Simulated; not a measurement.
Reaction (ligand exchange at a Zn–O bond): `C[CH](C)[Zn][OH]` + CH₃SH → `C[S][Zn][CH](C)C` + H₂O

Calculated with an electronic-structure code (gas phase, PBE0-D4/def2-TZVP geometries, no zero-point term in ΔE). CCSD(T)/CBS adds triple-zeta CCSD(T) − MP2 to the extrapolated MP2 energy (def2 sets, frozen cores). This one scheme is used for every species. Functionals use def2-TZVPP. Scalar relativity is left out up to krypton. Each species was taken in one conformer, which may not be the lowest.

Question: Is it downhill or uphill in electronic energy at CCSD(T)/CBS, and by how much? (An estimate is asked.)

Answer: the program gave: Downhill: ΔE = -40.7 kJ/mol.

Question: What do these levels give: BLYP-D4, r2SCAN-D4, r2SCAN, SCS-MP2/def2-TZVPP, CCSD/def2-TZVPP, CCSD(T)/def2-TZVPP? (Estimate.)

Answer: the program gave: BLYP-D4 -32.0, r2SCAN-D4 -37.4, r2SCAN -36.1, SCS-MP2/def2-TZVPP -32.3, CCSD/def2-TZVPP -34.7, CCSD(T)/def2-TZVPP -35.6 kJ/mol.

Largest T1 diagnostic among the species: 0.014.

From PBE to PBE0 (25 % exact exchange), in def2-TZVPP and without D4, ΔE moves by −6.0 kJ/mol. The D4 term adds −5.7 kJ/mol with B3LYP and −3.4 kJ/mol with PBE0; it sums over pairs of atoms, weighted by their polarisabilities, and B3LYP, whose exchange is more repulsive, gets the larger term. Leaving LDA and LC-ωPBE aside and taking each functional with its dispersion term where it has one, the values, not all of them listed here, spread over 14.2 kJ/mol, from HSE06-D4 to CAM-B3LYP-D4.

B3LYP here is the variant with VWN-RPA as its local correlation; programs differ in this.

Wall-clock times of runs on species here (3 to 16 atoms): CCSD(T)/def2-TZVPP single point (2 runs), 0.3 to 1.4 s each on 2 to 4 threads; PBE0-D4/def2-TZVP vibrational analysis (4 runs), 0.8 s to 5.4 min each on 2 to 4 threads, plus one NVIDIA H100 GPU for one of the runs. They ran on Arm Neoverse V1 or Intel Xeon 6975P-C (where recorded). Some hosts and some GPUs were shared, and the program was a development build.
